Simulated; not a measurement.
CH$_{4}$AlI, SMILES `[CH3][AlH][I]`. Total charge 0; spin multiplicity 1. I: def2 effective core potential.

Z-matrix (Å, degrees):
```
C
Al 1 1.940
H 1 1.091 2 112.7
H 1 1.095 2 110.3 3 121.2
H 1 1.095 2 110.3 3 -121.2
I 2 2.483 1 119.5 3 0.2
H 2 1.580 1 124.3 3 -179.8
```

Q: What are the harmonic wavenumbers in cm⁻¹ at PBE0-D4/def2-TZVP (finite differences of forces, unscaled)? (Best estimate.)

A: Computed: 12i, 141, 333, 388, 557, 658, 666, 752, 1217, 1434, 1439, 1945, 3037, 3110, 3145.

Wall-clock times of runs on this molecule (7 atoms): PBE0-D4/def2-TZVP relaxation, 13 s; PBE0-D4/def2-TZVP vibrational analysis, 68 s. They ran on 2 threads (processor not recorded). The program was a development build.
